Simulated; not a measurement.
Consider the cleavage of the Si–Si bond: `C=C[SiH2][Si](O)(O)F` + silanol → `O[Si](O)(F)O[SiH3]` + `C=C[SiH3]`.

Calculated with an electronic-structure code (gas phase, PBE0-D4/def2-TZVP geometries, no zero-point term in ΔE). CCSD(T)/CBS is the MP2 limit (def2-TZVPP, def2-QZVPP) plus CCSD(T) − MP2 in def2-TZVPP, frozen cores. DFT in def2-TZVPP. One conformer a species, not always the lowest.

| level | ΔE (kcal/mol) |
| --- | --- |
| r2SCAN | -34.5 |
| PBE0 | -31.8 |
| MP2/def2-TZVPP | -36.7 |
| SCS-MP2/def2-TZVPP | -37.7 |
| CCSD(T)/def2-TZVPP | -35.9 |
| HF/def2-QZVPP | -44.7 |
| MP2/def2-QZVPP | -36.7 |
| SCS-MP2/def2-QZVPP | -37.8 |

**Question.** What does CCSD(T)/CBS give? (Best estimate.)

**Answer.** The calculation gave: -35.5 kcal/mol. The listed levels differ from it by 1.0, 3.7, -1.2, -2.2, -0.4, -9.2, -1.2, -2.3 kcal/mol.

Largest T1 diagnostic among the species: 0.013.

From PBE to PBE0 (25 % exact exchange), in def2-TZVPP and without D4, ΔE moves by −3.5 kcal/mol. The D4 term adds +0.9 kcal/mol with B3LYP and +0.6 kcal/mol with PBE0; it sums over pairs of atoms, weighted by their polarisabilities, and B3LYP, whose exchange is more repulsive, gets the larger term. In def2-TZVPP, CCSD(T) changes the Hartree–Fock value by +8.1 kcal/mol (the triples alone add +1.3 kcal/mol) and MP2 changes it by +7.3 kcal/mol.

B3LYP here is the variant with VWN-RPA as its local correlation; programs differ in this.

CCSD(T)/CBS has its own doubt, a few kJ/mol and more with outer-core shells, so smaller differences from it don't rank the levels.

Wall-clock times of runs on species here (6 to 14 atoms): PBE0-D4/def2-TZVPP single point (4 runs), 1 to 5.5 s each on 2 to 4 threads, plus one NVIDIA H100 GPU for one of the runs; PBE0-D4/def2-TZVP vibrational analysis (3 runs), 22 s to 3.5 min each on 2 to 4 threads. They ran on AMD EPYC 7R13 or Arm Neoverse V1 (where recorded). Some hosts and some GPUs were shared, and the program was a development build.
